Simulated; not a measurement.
Po+, configuration [Ne] 3s(up 1, down 0) 3p6 3d10 4s2 4p6 4d10 4f14 5s2 5p6 5d10 6s2 6p4 (not the ground configuration).

Method: scalar-relativistic Kohn-Sham, r2SCAN, spin-polarised, spherical densities, finite nucleus; open shells are filled with parallel spins first (spin-orbit coupling, left out, can overturn this in heavy ions); meta-GGA in the generalised Kohn-Sham scheme; Fermi nuclear charge, rms radius 5.5628 fm; computed with a radial shooting solver on a logarithmic mesh with Libxc functionals.

Energy parts (eV):
part                       energy
total                  -599634.28
kinetic                 681703.40
electron-nucleus      -1497552.71
Hartree                 227045.73
exchange-correlation    -10830.70

Orbitals (lengths in bohr, moments of r in powers of bohr; r(max) is where P^2 peaks; r(90%) holds 90 % of the orbital's charge):
\begin{tabular}{lrrrrrr}
orbital & occ. & eigenvalue (eV) & <1/r> & <r^2> & r(max) & r(90%) \\ \hline
1s up & 1 & -93450.74 & 105.2 & 0.0003356 & 0.009478 & 0.0285 \\
1s down & 1 & -93446.34 & 105.2 & 0.0003356 & 0.009479 & 0.0285 \\
2s up & 1 & -16978.87 & 24.76 & 0.005069 & 0.05522 & 0.102 \\
2s down & 1 & -16976.31 & 24.75 & 0.005070 & 0.05523 & 0.102 \\
2p up & 3 & -14501.20 & 21.55 & 0.004354 & 0.04620 & 0.0974 \\
2p down & 3 & -14498.55 & 21.55 & 0.004355 & 0.04621 & 0.0974 \\
3s up & 1 & -4185.332 & 9.211 & 0.03234 & 0.1554 & 0.247 \\
3s down & 0 & -4174.916 & 9.209 & 0.03236 & 0.1554 & 0.247 \\
3p up & 3 & -3475.900 & 8.283 & 0.03366 & 0.1560 & 0.255 \\
3p down & 3 & -3466.499 & 8.282 & 0.03369 & 0.1560 & 0.255 \\
3d up & 5 & -2776.149 & 7.747 & 0.02787 & 0.1273 & 0.239 \\
3d down & 5 & -2769.287 & 7.750 & 0.02787 & 0.1271 & 0.239 \\
4s up & 1 & -1002.367 & 3.992 & 0.1521 & 0.3475 & 0.525 \\
4s down & 1 & -1001.528 & 3.991 & 0.1522 & 0.3476 & 0.525 \\
4p up & 3 & -767.2356 & 3.585 & 0.1739 & 0.3667 & 0.566 \\
4p down & 3 & -766.5890 & 3.585 & 0.1740 & 0.3669 & 0.566 \\
4d up & 5 & -501.3227 & 3.237 & 0.1923 & 0.3708 & 0.606 \\
4d down & 5 & -501.0511 & 3.237 & 0.1924 & 0.3709 & 0.606 \\
4f up & 7 & -210.9005 & 2.889 & 0.2053 & 0.3277 & 0.653 \\
4f down & 7 & -209.4896 & 2.880 & 0.2065 & 0.3287 & 0.655 \\
5s up & 1 & -195.5300 & 1.715 & 0.7139 & 0.7448 & 1.13 \\
5s down & 1 & -195.1996 & 1.714 & 0.7152 & 0.7453 & 1.13 \\
5p up & 3 & -127.3788 & 1.485 & 0.9159 & 0.8257 & 1.29 \\
5p down & 3 & -127.1699 & 1.483 & 0.9162 & 0.8264 & 1.29 \\
5d up & 5 & -49.9275 & 1.168 & 1.456 & 0.9665 & 1.67 \\
5d down & 5 & -49.6733 & 1.172 & 1.437 & 0.9666 & 1.66 \\
6s up & 1 & -28.7950 & 0.6574 & 4.318 & 1.736 & 2.83 \\
6s down & 1 & -27.0589 & 0.6675 & 4.243 & 1.720 & 2.81 \\
6p up & 3 & -15.4488 & 0.5134 & 6.845 & 2.135 & 3.59 \\
6p down & 1 & -13.5555 & 0.5102 & 7.053 & 2.130 & 3.67 \\
\end{tabular}

The highest occupied level is 6p down at -13.556 eV. The configuration is held as typed, so some empty levels lie below it. Spin moment in Bohr magnetons: 3. The density falls to 0.001 e/bohr^3 at r = 4.31 bohr. The spin density at the nucleus is 49456 e/bohr^3 (1s 223, 2s 106, 3s 49144, 4s -1, 5s 6, 6s -21).

The run behind this took 0.29 s of wall time on one thread of Intel Xeon Platinum 8488C. The host was shared, so the time is rough.
